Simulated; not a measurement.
The gradient vanishes at this geometry of CH7Si2.

```xyz
10

Si     1.0823     0.9029     1.2260
C     -0.3949    -0.1704     0.7664
Si    -0.5685    -0.5312    -1.0778
H      2.3635     0.2509     0.8412
H      0.9981     2.2413     0.5809
H     -0.3224    -1.1226     1.3007
H     -1.3106     0.3189     1.1119
H     -0.7152     0.7342    -1.8364
H     -1.7627    -1.3762    -1.3382
H      0.6306    -1.2477    -1.5748
```
Charge 0, spin multiplicity 2.

### Question
A frequency calculation with B3LYP (VWN5)/def2-TZVP, unrestricted follows. What does it show?

### Answer
Minimum. Modes (cm⁻¹): 99, 153, 170, 462, 551, 578, 617, 744, 750, 828, 920, 951, 958, 961, 1038, 1071, 1403, 2173, 2199, 2204, 2225, 2228, 3030, 3078. At this point <S²> = 0.75.
